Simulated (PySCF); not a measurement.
Working out the ionisation energy of Rn

Rn [Rn] (1S) → Rn⁺ [Xe] 4f14 5d10 6s2 6p5 (2P). Calculation: PySCF 2.14, in aug-cc-pwCVTZ-DK3; scalar relativity by spin-free X2C-1e. Frozen: [Xe] 4f14 5d10. Energies in hartree (1 hartree = 27.21139 eV):

```csv
part,Rn (lower),Rn⁺ (upper)
UHF,-23553.179396,-23552.784456
CCSD correlation,-0.150778,-0.124475
(T),-0.005147,-0.003454
```

Task: What does Hartree-Fock give?

Result: (-23552.784456) − (-23553.179396) = 0.394940 hartree = 10.747 eV.

Task: What do CCSD and CCSD(T) give?

Result: The CCSD correlation energies differ by 0.026303 hartree = 0.716 eV and the triples by 0.001693 hartree = 0.046 eV, so CCSD gives 11.463 eV and CCSD(T) 11.509 eV.

A first-order spin-orbit estimate adds -1.121 eV to CCSD(T) (valence), giving 10.388 eV against 10.748 eV (measured; NIST Atomic Spectra Database, ionization energies).

What remains against the reference includes basis incompleteness, the frozen core and higher excitations.
